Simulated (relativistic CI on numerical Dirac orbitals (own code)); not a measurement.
# Np6+: M4,5 absorption edge

Computed with this model: Dirac-Coulomb-Breit CI, KLI orbitals optimised for each configuration, model QED, multiplet model of core-to-valence dipole absorption, unscaled Slater integrals; configurations [Rn] 5f → [Ar] 3d9 4s2 4p6 4d10 4f14 5s2 5p6 5d10 5f2 6s2 6p6; 300 K; Lorentzian 4.5 eV and Gaussian 0.5 eV FWHM. Energies are those of the free ion, without screening or charge transfer. The branching ratio is the share of the lower-energy edge in the whole absorption, uncertain by about 0.02 where the edges overlap. S is read from ⟨S²⟩ = S(S + 1).

free ion: ground-state S = 0.50, centroid 3738.86 eV, branching ratio 0.649. Peaks (eV, height): 3675.0 (100), 3857.0 (52).

The statistical ratio of this edge is 3/5 = 0.600. Values above it arise where the holes sit mainly in the j = l + 1/2 valence subshell or the ground state has high spin; values below it where core-valence Coulomb terms move weight to the upper edge, as in nearly empty shells. At deep edges of heavy elements the radial integrals of the two core levels differ, which raises the baseline.

Strongest unbroadened transitions for free ion:

```tsv
Energy (eV)	Relative strength
3672.66	5.6
3672.87	7.5
3673.71	5.5
3673.84	49.0
3674.43	18.4
3674.74	9.9
3675.26	100.0
3675.41	30.1
3675.83	22.1
3855.87	21.4
3856.50	13.5
3856.52	8.0
3856.84	4.9
3857.24	9.7
3857.33	42.3
3857.56	5.5
3858.83	6.5
3859.17	11.5
```
